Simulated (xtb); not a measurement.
xtb input:

```bash
xtb mol.xyz --gfnff --opt tight --chrg 0 --uhf 1
```
mol.xyz:
```
3

In     0.62818922     0.31002131     0.21494592
Br    -0.77838622     1.45236822    -1.56851971
Br    -0.10107869    -1.88639804     1.26759542
```

Problem. Predict the final energy.

Solution. -0.14236 Eh (GFN-FF). This is the force-field energy of a linear Br–In–Br structure (In–Br 2.45 Å): GFN-FF straightens the bent starting geometry, although the InBr₂ radical is bent.
